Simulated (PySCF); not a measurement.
C3H4Cl3N.
Numbering: `[H]/[N:3]=[C:2](\[CH3:1])[C:4]([Cl:5])([Cl:6])[Cl:7]` (hydrogens: H8, H9, H10 on C1; H11 on N3)

Cartesian coordinates in Å at the GFN2-xTB level; atoms count from 1:
```xyz
11
C3H4Cl3N angstrom
C      0.949   -0.210   -0.881
C      0.223    0.116    0.387
N      0.708    0.456    1.491
C     -1.286    0.023    0.307
Cl    -1.868    1.343   -0.744
Cl    -2.047    0.183    1.889
Cl    -1.776   -1.528   -0.412
H      0.965   -1.290   -1.017
H      1.973    0.153   -0.831
H      0.444    0.228   -1.738
H      1.721    0.529    1.524
```

PySCF closed-shell single points with density fitting, gas phase. The input was altered on purpose; the results of an altered input aren't properties of the species above.

Problem. At PBE0/pcSseg-1 the sound input gives E = -1551.3120 Eh, HOMO -8.05 eV, LUMO -1.23 eV. What comes out at PBE0/pcSseg-1 with: at most 90 cycles, all coordinates scaled by 1.1?

Solution. E = -1551.2207 Eh, a change of +2.48 eV; HOMO -8.42 eV, LUMO -2.79 eV (gap 5.63 eV against 6.82), in 11 cycles. The distance C1···C2 goes from 1.497 to 1.646 Å, the nuclear repulsion from 541.54 to 492.30 Eh (it goes as one over the scale factor).

Coordinates of the altered input:
```
atom  x, y, z in Å
C1     1.0437   -0.2308   -0.9693
C2     0.2456    0.1271    0.4254
N3     0.7784    0.5021    1.6403
C4    -1.4148    0.0250    0.3376
Cl5   -2.0553    1.4775   -0.8184
Cl6   -2.2514    0.2012    2.0779
Cl7   -1.9532   -1.6810   -0.4532
H8     1.0615   -1.4195   -1.1185
H9     2.1703    0.1679   -0.9145
H10    0.4885    0.2511   -1.9122
H11    1.8928    0.5824    1.6764
```

The SCF part of the output:
```
final grid: 101344 points
cycle   1  E = -1551.0174046791  dE =  4.144e-02  |g| = 8.390e-01  |ddm| = 2.921e+00
cycle   2  E = -1549.9432463334  dE =  1.074e+00  |g| = 2.371e+00  |ddm| = 2.466e+00
cycle   3  E = -1551.2131775870  dE = -1.270e+00  |g| = 1.705e-01  |ddm| = 1.726e+00
cycle   4  E = -1551.2161602199  dE = -2.983e-03  |g| = 1.383e-01  |ddm| = 2.063e-01
cycle   5  E = -1551.2205506124  dE = -4.390e-03  |g| = 2.450e-02  |ddm| = 1.144e-01
cycle   6  E = -1551.2206955555  dE = -1.449e-04  |g| = 6.091e-03  |ddm| = 2.473e-02
cycle   7  E = -1551.2207032129  dE = -7.657e-06  |g| = 2.307e-03  |ddm| = 6.234e-03
cycle   8  E = -1551.2207045992  dE = -1.386e-06  |g| = 3.052e-04  |ddm| = 2.731e-03
cycle   9  E = -1551.2207046231  dE = -2.394e-08  |g| = 9.977e-05  |ddm| = 4.549e-04
cycle  10  E = -1551.2207046256  dE = -2.461e-09  |g| = 4.430e-05  |ddm| = 1.649e-04
cycle  11  E = -1551.2207046261  dE = -5.025e-10  |g| = 1.109e-05  |ddm| = 4.910e-05
converged SCF energy = -1551.2207046261
```

Cost: two timed runs behind this (PBE0/pcSseg-1 NMR shielding; inputs of 11 atoms) needed 20 s of wall time each, on one thread of Arm Neoverse V1. The hosts were shared, so the times are rough.
